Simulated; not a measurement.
Computed with an electronic-structure code on PBE0-D4/def2-TZVP structures; ΔE is electronic, products minus reactants. CCSD(T)/CBS adds triple-zeta CCSD(T) − MP2 to the extrapolated MP2 energy (def2 sets, frozen cores). This one scheme is used for every species. For Br outer-core shells are correlated without core-valence functions, which leaves a few kJ/mol of doubt a bond. Scalar relativity is left out up to krypton. One conformer a species, not always the lowest.

Consider the ligand exchange at the Al–Br bond: `[CH3][Al]([SH])[Br]` + NH₃ → `[CH3][Al]([NH2])[SH]` + HBr.

| level | ΔE (kJ/mol) |
| --- | --- |
| HF/def2-SVP | 80.8 |
| HF/def2-TZVPP | 83.6 |

What does CCSD(T)/CBS give? (Best estimate.)

The calculation gave: +79.5 kJ/mol. The listed levels differ from it by 1.3, 4.1 kJ/mol.

Largest T1 diagnostic among the species: 0.010.

In def2-TZVPP, CCSD(T) changes the Hartree–Fock value by −8.0 kJ/mol (the triples alone add +0.2 kJ/mol) and MP2 changes it by −3.9 kJ/mol. From BLYP to BHLYP (50 % exact exchange), in def2-TZVPP and without D4, ΔE moves by +6.4 kJ/mol.

CCSD(T)/CBS has its own doubt, a few kJ/mol and more with outer-core shells, so smaller differences from it don't rank the levels.

Wall times of runs on species here (2 to 10 atoms): PBE0-D4/def2-TZVPP single point (4 runs), 0.46 to 4.9 s each; PBE0-D4/def2-TZVP relaxation (4 runs), 2.4 s to 3.3 min each. They ran on 2 to 4 threads of AMD EPYC 7R13 (where recorded). Some hosts were shared, so the times are rough. The program was a development build.
